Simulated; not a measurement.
Reactions of `[SiH3][SiH2][SiH2][SiH3]`.

Isolated molecules relaxed with PBE0-D4/def2-TZVP; ΔE leaves out vibrations. CBS: MP2 limit from def2 TZ/QZ plus the TZ coupled-cluster correction, frozen cores. This one scheme is used for every species. DFT in def2-TZVPP. def2 core potentials past Kr. For Br, Ge, Sn outer-core shells are correlated without core-valence functions, which leaves a few kJ/mol of doubt a bond. Scalar relativity is left out up to krypton. Each species was taken in one conformer, which may not be the lowest.

```tsv
reaction	CCSD/CBS(def2) (eV)	B2PLYP (eV)	PBE0-D4 (eV)
`[SiH3][SiH2][SiH2][SiH3]` + `[SnH4]` → `[SiH3][SiH2][SnH3]` + `[SiH3][SiH3]`	-0.27	-0.25	-0.17
`[SiH3][SiH2][SiH2][SiH3]` + `[OH][Al]([Cl])[Br]` → `[SiH3][O][Al]([Cl])[Br]` + `[SiH3][SiH2][SiH3]`	-1.07	-1.10	-0.83
`[SiH3][SiH2][SiH2][SiH3]` + `BCCB` → `B[SiH2][SiH2][SiH3]` + `BCC[SiH3]`	0.39	0.41	0.64
`[SiH3][SiH2][SiH2][SiH3]` + `[F][GeH2][SiH2][SiH3]` → `[SiH3][SiH2][SiH2][GeH2][SiH2][SiH3]` + `F[SiH3]`	-1.10	-0.97	-0.99
`[SiH3][SiH2][SiH2][SiH3]` + `[SiH3]OBCl` → `[SiH3][SiH2]BCl` + `[SiH3]O[SiH2][SiH3]`	0.75	0.77	0.88
`[SiH3][SiH2][SiH2][SiH3]` + `NC[SiH2][GeH3]` → `[SiH3][SiH2][SiH2][SiH2][GeH3]` + `NC[SiH3]`	-0.08	-0.06	-0.09
`[SiH3][SiH2][SiH2][SiH3]` + `BS` → `BS[SiH2][SiH2][SiH3]` + SiH₄	-0.46	-0.45	-0.38
`[SiH3][SiH2][SiH2][SiH3]` + `OCS[SiH3]` → `[SiH3]OCS[SiH3]` + `[SiH3][SiH2][SiH3]`	-0.80	-0.83	-0.57
```

**Question.** Give the CCSD(T)/CBS values in the same order. (Best estimate.)

**Answer.** The program gave: -0.26, -1.02, 0.47, -1.12, 0.78, -0.09, -0.47, -0.76 eV.

Largest T1 diagnostic: 0.015, for `BS[SiH2][SiH2][SiH3]`.

Wall times of runs on species here (5 to 20 atoms): PBE0-D4/def2-TZVPP single point (24 runs), 0.45 to 6.5 s each on 2 to 4 threads, plus one NVIDIA H100 GPU for 2 of the runs; PBE0-D4/def2-TZVP vibrational analysis (19 runs), 7.5 s to 5.1 min each on 2 to 4 threads. They ran on various AMD EPYC, Arm Neoverse and Intel Xeon processors (where recorded). Some hosts and some GPUs were shared, so the times are rough. The program was a development build.
